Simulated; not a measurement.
The numbers below are computed, except where a source is named.
U, 92 electrons, occupied as [Rn] 5f3 6d1 7s2.

Level of theory: scalar-relativistic Kohn-Sham, PBEsol, spin-polarised, spherical densities, finite nucleus; open shells are filled with parallel spins first (spin-orbit coupling, left out, can overturn this in heavy ions); Fermi nuclear charge, rms radius 5.8571 fm (a radial shooting solver on a logarithmic mesh with Libxc functionals).

Energy parts (hartree):
total: -27954.6384
kinetic: 32825.2763
electron-nucleus: -70725.5973
Hartree: 10410.6001
exchange-correlation: -464.9176

Orbitals (lengths in bohr, moments of r in powers of bohr):
orbital  occ.  eigenvalue (hartree)   <1/r>
1s up       1             -4258.592   122.5
1s down     1             -4258.592   122.5
2s up       1             -796.3721   28.88
2s down     1             -796.3714   28.88
2p up       3             -662.2488   24.15
2p down     3             -662.2482   24.15
3s up       1             -201.0801   10.65
3s down     1             -201.0708   10.65
3p up       3             -163.8228   9.317
3p down     3             -163.8131   9.318
3d up       5             -131.3508   8.646
3d down     5             -131.3431   8.646
4s up       1             -51.21936   4.649
4s down     1             -51.21262   4.649
4p up       3             -39.03921   4.092
4p down     3             -39.03335   4.092
4d up       5             -26.73863   3.696
4d down     5             -26.73222   3.696
4f up       7             -13.69839   3.353
4f down     7             -13.68877   3.353
5s up       1             -11.39012   2.095
5s down     1             -11.35746   2.098
5p up       3              -7.62563   1.807
5p down     3              -7.58242   1.811
5d up       5              -3.65503   1.496
5d down     5              -3.59988   1.500
5f up       3              -0.14706  0.9115
5f down     0              -0.08459  0.9008
6s up       1              -1.78171  0.8960
6s down     1              -1.71565  0.8935
6p up       3              -0.87681  0.7116
6p down     3              -0.81839  0.7067
6d up       1              -0.09974  0.4076
6d down     0              -0.06525  0.3799
7s up       1              -0.16555  0.3140
7s down     1              -0.14180  0.3002

The highest occupied level is 6d up at -2.714 eV. Spin moment in Bohr magnetons: 4. The density falls to 0.001 e/bohr^3 at r = 5.36 bohr. Summed over all electrons, <r^2> = 103.9 bohr^2, which gives a Langevin (diamagnetic) susceptibility term of -82.3 x 10^-6 cm^3/mol.

Run time: the run behind this took 3.9 s (wall time) on one thread (processor not recorded).
